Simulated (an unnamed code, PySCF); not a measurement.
This unnamed-code input computes a PBE0/def2-TZVPD energy:

Unnamed-code input:
```yaml
crystal:
  periodic: [false, false, false]
  atoms:
    - {symbol: C, position_ang: [2.35830805, 0.00807709, 0.08801407]}
    - {symbol: C, position_ang: [0.92929772, -0.49336129, -0.09169721]}
    - {symbol: C, position_ang: [-0.07637906, 0.66234006, -0.28037571]}
    - {symbol: C, position_ang: [-1.47960719, 0.22709527, -0.43054019]}
    - {symbol: F, position_ang: [-2.03999055, -0.33657508, 0.66743742]}
    - {symbol: H, position_ang: [2.68688077, 0.58411437, -0.78049453]}
    - {symbol: H, position_ang: [2.44004713, 0.65525082, 0.96440110]}
    - {symbol: H, position_ang: [3.05502717, -0.82140540, 0.22035145]}
    - {symbol: H, position_ang: [0.62676400, -1.08277673, 0.77680432]}
    - {symbol: H, position_ang: [0.87255448, -1.15962346, -0.95703317]}
    - {symbol: H, position_ang: [0.00136934, 1.34089963, 0.57676866]}
    - {symbol: H, position_ang: [0.19502677, 1.23988940, -1.16898537]}
    - {symbol: H, position_ang: [-1.90747197, -0.15207971, -1.35115489]}
basis:
  gaussian:
    orbitals: def2-TZVPD
hamiltonian:
  xc: {name: PBE0}
magnetization: {spin_polarized: true, initial_magnetization: 1}
output: {forces: true}
```

Q: Write an input for the same energy in PySCF and say what it gives.

A: 
```python
from pyscf import gto, scf, dft

mol = gto.M(
    atom='''
    C     2.35830805    0.00807709    0.08801407
    C     0.92929772   -0.49336129   -0.09169721
    C    -0.07637906    0.66234006   -0.28037571
    C    -1.47960719    0.22709527   -0.43054019
    F    -2.03999055   -0.33657508    0.66743742
    H     2.68688077    0.58411437   -0.78049453
    H     2.44004713    0.65525082    0.96440110
    H     3.05502717   -0.82140540    0.22035145
    H     0.62676400   -1.08277673    0.77680432
    H     0.87255448   -1.15962346   -0.95703317
    H     0.00136934    1.34089963    0.57676866
    H     0.19502677    1.23988940   -1.16898537
    H    -1.90747197   -0.15207971   -1.35115489
    ''',
    basis='def2-tzvpd',
    charge=0,
    spin=1,
    verbose=4,
)

mf = dft.UKS(mol, xc='pbe0').density_fit(auxbasis='def2-universal-jkfit')
mf.grids.level = 3
mf.conv_tol = 1e-9
mf.max_cycle = 100
mf.max_memory = 1500
mf.kernel()
if not mf.converged:
    mf = mf.newton()
    mf.kernel(mf.make_rdm1())
for _ in range(2):
    mo, _, stable, _ = mf.stability(return_status=True)
    if stable:
        break
    mf.kernel(mf.make_rdm1(mo, mf.mo_occ))
mf.analyze()
```
It gives -256.83420 Eh, and the unnamed code -256.83411 Eh, a difference of 0.09 mEh, from the treatment of integrals and grids.

It need not be the lowest isomer of its formula.
